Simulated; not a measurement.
Values are calculated unless marked as measured or tabulated.
Pd, 46 electrons, occupied as [Kr] 4d10 (the NIST ground configuration).

Code: a radial shooting solver on a logarithmic mesh with Libxc functionals. Model: scalar-relativistic Kohn-Sham, PBE, spin-polarised, spherical densities, finite nucleus; Fermi nuclear charge, rms radius 4.5318 fm.

Energy parts (hartree):
part                        energy
total                  -5045.79436
kinetic                 5233.51869
electron-nucleus      -12192.86943
Hartree                 2057.46832
exchange-correlation    -143.91195

Orbitals (lengths in bohr, moments of r in powers of bohr):
| orbital | occ. | eigenvalue (hartree) | <1/r> | <r^2> |
|---|---|---|---|---|
| 1s | 2 | -888.0570 | 48.23 | 0.001371 |
| 2s | 2 | -129.6569 | 10.94 | 0.02256 |
| 2p | 6 | -116.2460 | 10.58 | 0.01777 |
| 3s | 2 | -23.37397 | 3.827 | 0.1646 |
| 3p | 6 | -18.96514 | 3.645 | 0.1666 |
| 3d | 10 | -11.96211 | 3.419 | 0.1526 |
| 4s | 2 | -3.13573 | 1.454 | 1.017 |
| 4p | 6 | -1.88153 | 1.298 | 1.253 |
| 4d | 10 | -0.14875 | 0.8811 | 3.256 |

The highest occupied level is 4d at -4.048 eV. Summed over all electrons, <r^2> = 45.13 bohr^2, which gives a Langevin (diamagnetic) susceptibility term of -35.7 x 10^-6 cm^3/mol. The density falls to 0.001 e/bohr^3 at r = 4.08 bohr. The electron density at the nucleus is 1.36e+05 e/bohr^3 (large components only).

The calculation behind this took 0.28 s of wall time on one thread (processor not recorded).
